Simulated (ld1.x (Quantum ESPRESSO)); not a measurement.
# Pseudopotential generation for iron (Fe): PAW, PBE, scalar-relativistic.

Fe (Z = 26), PAW, made with ld1.x (Quantum ESPRESSO) 7.5 (PBE, scalar-relativistic). Core [Ne] 3s2, reference 3p6 3d6 4s0 4p0 (charge +2). Waves: 4s (bound, empty): rcut 1.60, rcutus 2.25 bohr; 4s channel at -0.8 Ry: rcut 1.60, rcutus 2.25 bohr; 3p (bound): rcut 1.15, rcutus 1.35 bohr; 4p (bound, empty): rcut 1.15, rcutus 1.35 bohr; 3d (bound): rcut 0.75, rcutus 1.05 bohr; 3d channel at -0.55 Ry: rcut 0.75, rcutus 1.05 bohr. Local part: all-electron potential smoothed inside 1.10 bohr (lloc = -1). Core correction: a·sin(br)/r model core, default radius (ld1.x builds one for every PAW set, though the input has nlcc=.false.). Augmentation charge: BESSEL, radius 0.60 bohr.

All-electron outer shells of the reference configuration (PBE, scalar-relativistic, ld1.x):

```csv
shell,level (eV),outermost node (bohr),outermost maximum (bohr)
3s,-112.47,0.33,0.70
3p,-78.51,0.30,0.72
3d,-25.72,–,0.71
4s,-20.20,1.00,2.18
4p,-14.30,1.08,2.60
```

Question: What does a ghost test show?

Answer: Ghost state, extra bound levels that the all-electron valence spectrum of the same l lacks: s at -206.3 eV (p not tested). A true bound ghost makes a file unfit for plane-wave use.

Question: Is the overlap operator S = 1 + Σ q|β⟩⟨β| positive definite (Bessel basis up to 400 Ry)?

Answer: No: its lowest eigenvalue is -2.797, in the p channel, so the generalised eigenproblem breaks down once the basis is large enough.

Test run stopped at test 1 of 7 (negative rho).

Its overlap operator is not positive definite in a basis up to 400 Ry (lowest eigenvalue p -2.80), so the file is unfit for use: the generalised eigenproblem breaks down once the basis is large enough, and its test numbers describe a broken file.

Cost: the run behind this took 0.99 s (wall time) on one thread (processor not recorded).
